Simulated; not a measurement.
What each rung costs, and what it gives

The pair of C₂H₂ (SMILES C#C, atoms 1–4) and SiNH₅ (SMILES [SiH3]N, atoms 5–11), both closed shells, in one local arrangement (a lower one may exist), relaxed at PBE0-D4/def2-TZVP:

C1  (-0.435, -0.798, -2.133)
C2  (-0.428, 0.396, -2.226)
H3  (-0.434, -1.860, -2.044)
H4  (-0.414, 1.458, -2.311)
Si5  (0.897, 0.141, 1.273)
N6  (-0.802, -0.117, 1.226)
H7  (1.286, 0.178, 2.707)
H8  (1.601, -0.976, 0.590)
H9  (1.378, 1.407, 0.640)
H10  (-1.270, -0.116, 0.333)
H11  (-1.378, 0.288, 1.945)
(Å)

Interaction energies are counterpoise-corrected; the time is that of the whole pair.

Program: an electronic-structure code. Basis: as named in each row. Cores are frozen in the correlated methods. B3LYP uses VWN-RPA correlation. Extrapolation: Hartree–Fock as exp(−7.88 √X), correlation as X^−2.97.

Times are rough, for one single point on 4 threads of a shared host (Intel Xeon Platinum 8375C).

The estimate by CCSD(T) at an estimated basis limit (MP2 extrapolated from triple and quadruple zeta, plus CCSD(T) − MP2 in triple zeta) is -2.54 kcal/mol.

```json
{"method": "HF", "basis": "STO-3G", "time (s)": "under 1", "interaction energy (kcal/mol)": "0.87", "method less estimate": "3.41"}
{"method": "PBE-D4", "basis": "STO-3G", "time (s)": "under 1", "interaction energy (kcal/mol)": "-1.59", "method less estimate": "0.94"}
{"method": "SPW92", "basis": "def2-SVP", "time (s)": "under 1", "interaction energy (kcal/mol)": "-3.65", "method less estimate": "-1.12"}
{"method": "B3LYP-D4", "basis": "6-31G", "time (s)": "under 1", "interaction energy (kcal/mol)": "-2.70", "method less estimate": "-0.16"}
{"method": "PBE-D4", "basis": "def2-SVP", "time (s)": "under 1", "interaction energy (kcal/mol)": "-2.82", "method less estimate": "-0.28"}
{"method": "PBE0-D4", "basis": "def2-SVP", "time (s)": "under 1", "interaction energy (kcal/mol)": "-2.72", "method less estimate": "-0.18"}
{"method": "PBE-D4", "basis": "def2-TZVPPD", "time (s)": "2", "interaction energy (kcal/mol)": "-2.91", "method less estimate": "-0.37"}
{"method": "revPBE-D4", "basis": "def2-TZVPPD", "time (s)": "2", "interaction energy (kcal/mol)": "-2.70", "method less estimate": "-0.16"}
{"method": "BLYP-D4", "basis": "def2-TZVPPD", "time (s)": "2", "interaction energy (kcal/mol)": "-2.59", "method less estimate": "-0.06"}
{"method": "wB97M-V", "basis": "def2-SVP", "time (s)": "2", "interaction energy (kcal/mol)": "-2.51", "method less estimate": "0.02"}
{"method": "B3LYP-D4", "basis": "def2-TZVPPD", "time (s)": "3", "interaction energy (kcal/mol)": "-2.70", "method less estimate": "-0.17"}
{"method": "PBE0-D4", "basis": "def2-TZVPPD", "time (s)": "3", "interaction energy (kcal/mol)": "-2.81", "method less estimate": "-0.27"}
{"method": "CCSD(T)", "basis": "def2-SVP", "time (s)": "3", "interaction energy (kcal/mol)": "-0.92", "method less estimate": "1.61"}
{"method": "r2SCAN-D4", "basis": "def2-TZVPPD", "time (s)": "3", "interaction energy (kcal/mol)": "-2.72", "method less estimate": "-0.18"}
{"method": "HSE06-D4", "basis": "def2-TZVPPD", "time (s)": "3", "interaction energy (kcal/mol)": "-2.78", "method less estimate": "-0.24"}
{"method": "B97M-V", "basis": "def2-TZVPPD", "time (s)": "6", "interaction energy (kcal/mol)": "-2.71", "method less estimate": "-0.17"}
{"method": "wB97X-V", "basis": "def2-TZVPPD", "time (s)": "6", "interaction energy (kcal/mol)": "-2.57", "method less estimate": "-0.04"}
{"method": "wB97M-V", "basis": "def2-TZVPPD", "time (s)": "6", "interaction energy (kcal/mol)": "-2.63", "method less estimate": "-0.10"}
{"method": "B2PLYP", "basis": "def2-TZVPPD", "time (s)": "6", "interaction energy (kcal/mol)": "-1.26", "method less estimate": "1.27"}
{"method": "MP2", "basis": "def2-QZVPPD", "time (s)": "20", "interaction energy (kcal/mol)": "-2.66", "method less estimate": "-0.13"}
{"method": "CCSD(T)", "basis": "def2-TZVPPD", "time (s)": "85", "interaction energy (kcal/mol)": "-2.20", "method less estimate": "0.34"}
```

The T1 diagnostic stays at or below 0.014.
